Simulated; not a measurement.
Cm10+, 86 electrons, occupied as [Hg] 5f4 6p2.

All-electron calculation, scalar-relativistic Kohn-Sham, exchange-only LDA, spin-polarised, spherical densities, point nucleus; open shells are filled with parallel spins first (spin-orbit coupling, left out, can overturn this in heavy ions). Program: a radial shooting solver on a logarithmic mesh with Libxc functionals.

Energy parts (hartree):
| part | energy |
|---|---|
| total | -31175.3872 |
| kinetic | 37456.6421 |
| electron-nucleus | -79183.6188 |
| Hartree | 11031.2157 |
| exchange | -479.6262 |

Orbitals (lengths in bohr, moments of r in powers of bohr; r(max) is where P^2 peaks; r(90%) holds 90 % of the orbital's charge):
| orbital | occ. | eigenvalue (hartree) | <1/r> | <r^2> | r(max) | r(90%) |
|---|---|---|---|---|---|---|
| 1s up | 1 | -4742.183 | 133.3 | 0.0002311 | 0.007493 | 0.0238 |
| 1s down | 1 | -4742.178 | 133.3 | 0.0002311 | 0.007493 | 0.0238 |
| 2s up | 1 | -906.0126 | 31.40 | 0.003434 | 0.04514 | 0.0840 |
| 2s down | 1 | -906.0083 | 31.40 | 0.003434 | 0.04514 | 0.0840 |
| 2p up | 3 | -741.2570 | 25.51 | 0.003150 | 0.03910 | 0.0830 |
| 2p down | 3 | -741.2518 | 25.51 | 0.003150 | 0.03910 | 0.0830 |
| 3s up | 1 | -236.1067 | 11.52 | 0.02202 | 0.1282 | 0.204 |
| 3s down | 1 | -236.0797 | 11.52 | 0.02202 | 0.1282 | 0.204 |
| 3p up | 3 | -190.8852 | 9.875 | 0.02406 | 0.1321 | 0.215 |
| 3p down | 3 | -190.8569 | 9.876 | 0.02406 | 0.1321 | 0.215 |
| 3d up | 5 | -154.3922 | 9.116 | 0.02010 | 0.1082 | 0.203 |
| 3d down | 5 | -154.3689 | 9.117 | 0.02010 | 0.1082 | 0.203 |
| 4s up | 1 | -65.80107 | 5.041 | 0.1007 | 0.2847 | 0.427 |
| 4s down | 1 | -65.77836 | 5.041 | 0.1007 | 0.2847 | 0.427 |
| 4p up | 3 | -51.06190 | 4.375 | 0.1191 | 0.3066 | 0.467 |
| 4p down | 3 | -51.03989 | 4.375 | 0.1190 | 0.3067 | 0.467 |
| 4d up | 5 | -37.19591 | 3.952 | 0.1291 | 0.3092 | 0.495 |
| 4d down | 5 | -37.17171 | 3.953 | 0.1290 | 0.3092 | 0.495 |
| 4f up | 7 | -22.82156 | 3.615 | 0.1248 | 0.2658 | 0.504 |
| 4f down | 7 | -22.79015 | 3.616 | 0.1246 | 0.2659 | 0.504 |
| 5s up | 1 | -19.24019 | 2.317 | 0.4169 | 0.5839 | 0.861 |
| 5s down | 1 | -19.14528 | 2.323 | 0.4152 | 0.5832 | 0.859 |
| 5p up | 3 | -14.54618 | 1.988 | 0.5310 | 0.6509 | 0.976 |
| 5p down | 3 | -14.42903 | 1.995 | 0.5277 | 0.6498 | 0.973 |
| 5d up | 5 | -9.84742 | 1.680 | 0.7060 | 0.7274 | 1.14 |
| 5d down | 5 | -9.70526 | 1.690 | 0.6988 | 0.7251 | 1.13 |
| 5f up | 4 | -5.41402 | 1.268 | 1.179 | 0.8742 | 1.52 |
| 5f down | 0 | -5.23552 | 1.280 | 1.163 | 0.8665 | 1.51 |
| 6s up | 1 | -7.04847 | 1.084 | 1.688 | 1.182 | 1.72 |
| 6s down | 1 | -6.84086 | 1.086 | 1.687 | 1.178 | 1.72 |
| 6p up | 2 | -5.64741 | 0.9269 | 2.232 | 1.359 | 1.98 |
| 6p down | 0 | -5.44172 | 0.9227 | 2.254 | 1.358 | 1.99 |

The highest occupied level is 5f up at -147.32 eV. The configuration is held as typed, so some empty levels lie below it. The density falls to 0.001 e/bohr^3 at r = 2.65 bohr. Summed over all electrons, <r^2> = 27.96 bohr^2, which gives a Langevin (diamagnetic) susceptibility term of -22.1 x 10^-6 cm^3/mol.

The run behind this took 0.46 s of wall time on one thread (processor not recorded).
